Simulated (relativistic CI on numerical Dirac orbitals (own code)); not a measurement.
Method of calculation: Dirac-Coulomb-Breit CI, orbitals from a KLI potential per configuration, model QED (radiative potential, 1s self-energy scaled to tabulated hydrogen-like ionisation energies), unscaled Slater integrals (own radial code, finite nucleus).

The strongest absorption lines from the ground level of an ion, among the configurations computed and to levels below about 716 eV (vacuum wavelength in Å, gf): 20.283 (0.00022), 20.844 (0.055), 21.184 (0.0085), 21.299 (0.68), 21.311 (0.046), 21.572 (0.028), 21.609 (0.028), 21.993 (0.00035).

(1) Which ion is it?
A. Cf36+
B. Rf44+
C. Cf38+
D. Md41+

Results:

(1) C. Cf38+ has 60 electrons and the ground level 4d¹⁰4f¹⁴ ¹S0; the strongest line goes to 4d¹⁰4f¹³5d ¹P°1. The pattern of lines fixes the number of electrons, and along that sequence the line energies rise steadily with the charge (about as its square where n changes within one kind of shell, about linearly where n is kept but much faster in heavy ions where fine structure, which grows about as Z⁴, sets the gap, and irregularly where shells cross), which fixes Z. Configurations outside the model, such as inner-shell arrays, can give stronger lines. At this charge energies of transitions that change n are usually good to better than 1 %, and those within a shell (Δn = 0) to a few per cent.

LS names give the leading component of a level, which can be under half, so a name can repeat, a term be missing and a line seem to break the LS rules.

Run time: the calculation behind this took 1.4 s of wall time on one thread (processor not recorded).
